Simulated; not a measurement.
Species: the actinium ion Ac2+. Configuration: [Rn] 7s1 (the NIST ground configuration). Method: Dirac Kohn-Sham, PBE, spin-unpolarised, spherical densities, finite nucleus; Fermi nuclear charge, rms radius 5.6697 fm; computed with a radial shooting solver on a logarithmic mesh with Libxc functionals.

Radial electron density D(r) = 4 pi r^2 rho(r):

| r (bohr) | D(r) (e/bohr) |
|---|---|
| 0.0007726 | 13.48 |
| 0.001064 | 20.91 |
| 0.001453 | 31.44 |
| 0.002002 | 46.45 |
| 0.002735 | 65.55 |
| 0.003736 | 88.19 |
| 0.005145 | 111.9 |
| 0.007029 | 129.6 |
| 0.009679 | 135.6 |
| 0.01322 | 128.5 |
| 0.01807 | 119.5 |
| 0.02488 | 128.7 |
| 0.03399 | 157.1 |
| 0.0468 | 170.1 |
| 0.06394 | 146.9 |
| 0.08735 | 140.6 |
| 0.1203 | 164.3 |
| 0.1643 | 132.0 |
| 0.2263 | 99.00 |
| 0.3092 | 116.3 |
| 0.4224 | 79.13 |
| 0.5817 | 40.17 |
| 0.7947 | 31.31 |
| 1.094 | 16.80 |
| 1.495 | 9.068 |
| 2.043 | 4.922 |
| 2.813 | 1.613 |
| 3.843 | 0.4975 |
| 5.292 | 0.1192 |
| 7.23 | 0.01011 |
| 9.877 | 0.0001659 |

D(r) has 4 maxima, at r = 0.00937, 0.0443, 0.123, 0.307 bohr, and minima at 0.0190, 0.0781, 0.219 bohr, inside which lie 2.06, 10.95, 30.07 electrons.

Timing: the calculation behind this took 0.24 s of wall time on one thread (processor not recorded).
